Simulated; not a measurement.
Values are calculated unless marked as measured or tabulated.
Cl V, 13 electrons, occupied as [Ne] 3s2 3p1 (the NIST ground configuration). Level of theory: Dirac Kohn-Sham, LDA (Slater exchange, Perdew-Wang correlation), spin-unpolarised, spherical densities, finite nucleus; open shells fill j = l - 1/2 first; Fermi nuclear charge, rms radius 3.3654 fm (a radial shooting solver on a logarithmic mesh with Libxc functionals).

X-ray form factor f0, the Fourier transform of the density (f0(0) = 13):

| sin(theta)/lambda (1/angstrom) | f0 (electrons) |
|---|---|
| 0.05 | 12.850 |
| 0.1 | 12.426 |
| 0.15 | 11.799 |
| 0.2 | 11.060 |
| 0.25 | 10.295 |
| 0.3 | 9.567 |
| 0.4 | 8.332 |
| 0.5 | 7.377 |
| 0.6 | 6.584 |
| 0.8 | 5.182 |
| 1 | 3.973 |
| 1.25 | 2.854 |
| 1.5 | 2.152 |
| 2 | 1.502 |

Time and hardware: the calculation behind this took 0.04 s (wall time) on one thread (processor not recorded).
